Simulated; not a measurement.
Calculated with an electronic-structure code (gas phase, PBE0-D4/def2-TZVP geometries, no zero-point term in ΔE). CBS: MP2 limit from def2 TZ/QZ plus the TZ coupled-cluster correction, frozen cores. This one scheme is used for every species. DFT in def2-TZVPP. B3LYP here is the variant with VWN-RPA as its local correlation; programs differ in this. For Ga outer-core shells are correlated without core-valence functions, which leaves a few kJ/mol of doubt a bond. Scalar relativity is left out up to krypton. Each species was taken in one conformer, which may not be the lowest.

Reaction (ligand exchange at a Ga–C bond): `F[CH2][GaH][F]` + `CC(C)N` → `CC(C)[NH][GaH][F]` + `CF`

`F[CH2][GaH][F]`:

Cartesian coordinates in Å:
```
F 0.953 -0.470 -1.627
C 0.101 -0.714 -0.558
Ga -0.067 0.878 0.606
F -1.148 0.574 1.966
H 0.489 -1.566 0.009
H -0.878 -1.006 -0.953
H 0.550 2.304 0.559
```

`CC(C)N`:

```xyz
13

C    -0.370   -0.818   -1.059
C     0.290   -0.162    0.139
C     0.338    1.347   -0.012
N    -0.474   -0.492    1.337
H    -0.400   -1.906   -0.948
H    -1.397   -0.461   -1.164
H     0.176   -0.592   -1.979
H     1.330   -0.529    0.195
H     0.903    1.633   -0.902
H     0.817    1.815    0.853
H    -0.675    1.748   -0.095
H    -0.500   -1.495    1.477
H    -0.040   -0.088    2.158
```

`CC(C)[NH][GaH][F]`:

Z-matrix (Å, degrees):
```
C
C 1 1.522
H 1 1.093 2 110.3
H 1 1.093 2 110.9 3 -119.6
H 1 1.093 2 111.1 3 120.5
C 2 1.516 1 111.0 3 -60.1
N 2 1.449 1 111.0 3 63.4
H 2 1.101 1 107.7 3 -177.5
H 6 1.093 2 111.5 1 -177.8
H 6 1.091 2 110.6 1 -57.9
H 6 1.095 2 110.7 1 61.5
Ga 7 1.803 2 131.2 1 -122.2
H 7 1.010 2 113.2 1 54.7
F 12 1.764 7 109.6 2 177.7
H 12 1.542 7 132.8 2 -2.9
```

`CF`:

Z-matrix (Å, degrees):
```
C
F 1 1.376
H 1 1.092 2 109.1
H 1 1.092 2 109.1 3 -120.0
H 1 1.092 2 109.1 3 120.0
```

```json
{"level": "PBE-D4", "ΔE (kcal/mol)": "-16.3", "difference from CCSD(T)/CBS": "2.8"}
{"level": "r2SCAN-D4", "ΔE (kcal/mol)": "-17.9", "difference from CCSD(T)/CBS": "1.2"}
{"level": "PBE0-D4", "ΔE (kcal/mol)": "-17.1", "difference from CCSD(T)/CBS": "2.0"}
{"level": "B3LYP-D4", "ΔE (kcal/mol)": "-17.9", "difference from CCSD(T)/CBS": "1.2"}
{"level": "ωB97X-V", "ΔE (kcal/mol)": "-17.4", "difference from CCSD(T)/CBS": "1.7"}
{"level": "ωB97M-V", "ΔE (kcal/mol)": "-16.9", "difference from CCSD(T)/CBS": "2.2"}
{"level": "B2PLYP", "ΔE (kcal/mol)": "-18.0", "difference from CCSD(T)/CBS": "1.1"}
{"level": "PBE", "ΔE (kcal/mol)": "-15.1", "difference from CCSD(T)/CBS": "4.0"}
{"level": "r2SCAN", "ΔE (kcal/mol)": "-17.5", "difference from CCSD(T)/CBS": "1.6"}
{"level": "PBE0", "ΔE (kcal/mol)": "-16.0", "difference from CCSD(T)/CBS": "3.1"}
{"level": "B3LYP", "ΔE (kcal/mol)": "-16.0", "difference from CCSD(T)/CBS": "3.1"}
{"level": "HF/def2-TZVPP", "ΔE (kcal/mol)": "-17.9", "difference from CCSD(T)/CBS": "1.2"}
{"level": "MP2/def2-TZVPP", "ΔE (kcal/mol)": "-20.5", "difference from CCSD(T)/CBS": "-1.4"}
{"level": "SCS-MP2/def2-TZVPP", "ΔE (kcal/mol)": "-20.1", "difference from CCSD(T)/CBS": "-1.0"}
{"level": "CCSD/def2-TZVPP", "ΔE (kcal/mol)": "-19.0", "difference from CCSD(T)/CBS": "0.1"}
{"level": "CCSD(T)/def2-TZVPP", "ΔE (kcal/mol)": "-19.4", "difference from CCSD(T)/CBS": "-0.3"}
{"level": "HF/def2-QZVPP", "ΔE (kcal/mol)": "-18.0", "difference from CCSD(T)/CBS": "1.1"}
{"level": "MP2/def2-QZVPP", "ΔE (kcal/mol)": "-20.4", "difference from CCSD(T)/CBS": "-1.3"}
{"level": "SCS-MP2/def2-QZVPP", "ΔE (kcal/mol)": "-19.9", "difference from CCSD(T)/CBS": "-0.8"}
{"level": "HF/CBS(def2)", "ΔE (kcal/mol)": "-18.0", "difference from CCSD(T)/CBS": "1.1"}
{"level": "MP2/CBS(def2)", "ΔE (kcal/mol)": "-20.3", "difference from CCSD(T)/CBS": "-1.2"}
{"level": "CCSD/CBS(def2)", "ΔE (kcal/mol)": "-18.7", "difference from CCSD(T)/CBS": "0.4"}
{"level": "CCSD(T)/CBS", "ΔE (kcal/mol)": "-19.1", "difference from CCSD(T)/CBS": "0"}
```

Largest T1 diagnostic among the species: 0.013.

From PBE to PBE0 (25 % exact exchange), in def2-TZVPP and without D4, ΔE moves by −0.9 kcal/mol. In def2-TZVPP, CCSD(T) changes the Hartree–Fock value by −1.5 kcal/mol (the triples alone add −0.4 kcal/mol) and MP2 changes it by −2.6 kcal/mol.

CCSD(T)/CBS has its own doubt, a few kJ/mol and more with outer-core shells, so smaller differences from it don't rank the levels.

Wall times of runs on species here (5 to 15 atoms): PBE-D4/def2-TZVPP single point (4 runs), 0.7 to 8.5 s each on 2 to 4 threads, plus one NVIDIA H100 GPU for one of the runs; B3LYP-D4/def2-TZVPP single point (4 runs), 0.8 to 15 s each on 2 to 4 threads, plus one NVIDIA H100 GPU for one of the runs; B97M-V/def2-TZVPP single point (3 runs), 2.6 to 11 s each on 2 to 4 threads; CCSD(T)/def2-QZVPP single point, 16 s on 2 threads; PBE0-D4/def2-TZVP relaxation (4 runs), 4.2 to 60 s each on 2 to 4 threads, plus one NVIDIA H100 GPU for one of the runs; PBE0-D4/def2-TZVP vibrational analysis (3 runs), 7.5 s to 1.8 min each on 2 to 4 threads. They ran on various AMD EPYC and Arm Neoverse processors (where recorded). Some hosts and some GPUs were shared, so the times are rough. The program was a development build.
